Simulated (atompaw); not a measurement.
**americium (Am): PAW (atompaw) pseudisation with PBEsol, scalar-relativistic reference atom.**

| Item | Value |
| --- | --- |
| Element | americium (Am) |
| Generator | atompaw 4.2.0.5 |
| Type | PAW |
| Functional | PBEsol |
| Relativity | scalar-relativistic |
| Frozen core | [Xe] 4f14 5d10 5f7 |
| Valence charge | 10 |
| Reference configuration | 6s2 6p6 6d0 7s1 7p1 |
| Partial waves | 6s (bound): rc 1.60 bohr; 7s (bound): rc 2.15 bohr; 6p (bound): rc 2.80 bohr; 7p (bound): rc 3.00 bohr; 6d (bound, empty): rc 3.00 bohr; 6d channel at 0.3 Ry: rc 3.00 bohr |
| Local potential | bessel scheme, radius 2.05 bohr |
| Core correction | smooth core density matched at 2.70 bohr |
| Augmentation charge | sinc compensation charge, radius 2.45 bohr; PAW radius 3.00 bohr; waves and projectors: custom polynom vanderbiltortho |

All-electron outer shells of the reference configuration (PBEsol, scalar-relativistic, ld1.x):

| shell | level (eV) | outermost node (bohr) | outermost maximum (bohr) |
| --- | --- | --- | --- |
| 5d | -112.70 | 0.41 | 0.75 |
| 6s | -52.54 | 0.73 | 1.26 |
| 6p | -24.54 | 0.83 | 1.52 |
| 7s | -4.88 | 1.65 | 3.35 |
| 5f | -4.15 | 0.41 | 0.96 |
| 6d | -2.37 | 1.01 | 2.36 |
| 7p | -1.67 | 2.13 | 5.00 |

Task: Does the generator finish with these settings?

Result: Yes, a potential is produced.

Task: Estimate the cutoffs (Ry, on a coarse ladder) from which the occupation-weighted sum of valence levels, in a spherical-Bessel basis at the reference potential, stays within 10 and 1 mRy of its value at 400 Ry.

Result: 21 Ry and 45 Ry.

Task: Does the potential have ghost states?

Result: No extra level below or beside the all-electron valence levels (s, p, d, f tested). The logarithmic derivative shows an extra or strongly shifted pseudo pole above the reference energy (p near 0.92 Ry).

Task: Is the overlap operator S = 1 + Σ q|β⟩⟨β| positive definite (Bessel basis up to 400 Ry)?

Result: Yes: its lowest eigenvalue is 0.10 (s channel).

Task: Which valence shell sets the plane-wave cutoff?

Result: 6s: its level needs 35 Ry to come within 1 mRy, against 15 Ry for 6p.

The atompaw run behind this took 15 s (wall time) on one thread (processor not recorded).
